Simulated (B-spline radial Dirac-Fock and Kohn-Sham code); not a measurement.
Method: Dirac-Fock energy differences between relaxed states, corrected for Breit and QED terms. Computed with a B-spline atomic structure program. Free neutral atoms.

Problem. Order these X-ray lines by photon energy, lowest first.
A. Cd Lα1
B. Ag Lγ1
C. Ag Lβ7
D. Es Mγ
E. Cf Mα1
F. No Mα1

Solution. A (3134.6 eV), C (3353.5 eV), B (3521.4 eV), E (3726.9 eV), F (4119.5 eV), D (4299.3 eV).
